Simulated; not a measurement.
Consider the formal exchange of groups at the Si–N bond: `O[SiH2][NH][ZnH]` + `[SiH3][GaH2]` → `O[SiH2][GaH][SiH3]` + `[NH2][ZnH]`.

Gas-phase electronic energies from the program, PBE0-D4/def2-TZVP geometries. CBS: MP2 limit from def2 TZ/QZ plus the TZ coupled-cluster correction, frozen cores. Functionals use def2-TZVPP. For Ga outer-core shells are correlated without core-valence functions, which leaves a few kJ/mol of doubt a bond. Scalar relativity is left out up to krypton. One conformer a species, not always the lowest.

| level | ΔE (kJ/mol) |
| --- | --- |
| PBE0-D4 | 70.1 |
| CCSD/def2-TZVPP | 86.4 |

**Question.** What does CCSD(T)/CBS give? (Best estimate.)

**Answer.** The calculation gave: +81.5 kJ/mol. The listed levels differ from it by -11.4, 4.9 kJ/mol.

Largest T1 diagnostic among the species: 0.016.

From PBE to PBE0 (25 % exact exchange), in def2-TZVPP and without D4, ΔE moves by +12.1 kJ/mol. In def2-TZVPP, CCSD(T) changes the Hartree–Fock value by −18.6 kJ/mol (the triples alone add −1.9 kJ/mol) and MP2 by −14.8 kJ/mol.

Wall times of runs on species here (5 to 11 atoms): PBE0-D4/def2-TZVPP single point (4 runs), 1.3 to 7 s each; CCSD(T)/def2-TZVPP single point (2 runs), 14 s to 5.4 min each. They ran on 2 to 4 threads of Arm Neoverse N1 or Arm Neoverse V1 (where recorded). Some hosts were shared with other jobs. The program was a development build.
